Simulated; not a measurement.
Species: Fm2.75+. Configuration: [Hg] 5f(up 6, down 6) 6p(up 3, down 2.25) (fractional occupations, a model configuration). Method: scalar-relativistic Kohn-Sham, PBE, spin-polarised, spherical densities, point nucleus; computed with a radial shooting solver on a logarithmic mesh with Libxc functionals.

Radial electron density D(r) = 4 pi r^2 rho(r):

```
   r/bohr * D(r) (the largest magnitude, 200, reaches the edge; | marks zero)
 0.001207 |           *
  0.00161 |               *
 0.002165 |                     *
 0.002887 |                           *
 0.003882 |                                 *
 0.005177 |                                      *
  0.00696 |                                        *
 0.009283 |                                       *
  0.01248 |                                   *
  0.01665 |                                   *
  0.02238 |                                         *
  0.03009 |                                                   *
  0.04013 |                                                      *
  0.05396 |                                              *
  0.07197 |                                            *
  0.09676 |                                                    *
   0.1291 |                                                *
   0.1735 |                                  *
   0.2314 |                                      *
   0.3111 |                                  *
    0.415 |                 *
   0.5579 |             *
   0.7441 |           *
        1 |      *
    1.345 |   *
    1.794 | *
    2.412 *
    3.217 *
    4.325 *
```

D(r) has 5 maxima, at r = 0.00713, 0.0373, 0.106, 0.255, 0.567 bohr, and minima at 0.0150, 0.0659, 0.184, 0.532 bohr, inside which lie 1.81, 10.69, 30.18, 63.92 electrons.

Timing: the run behind this needed 0.51 s on one thread (processor not recorded).
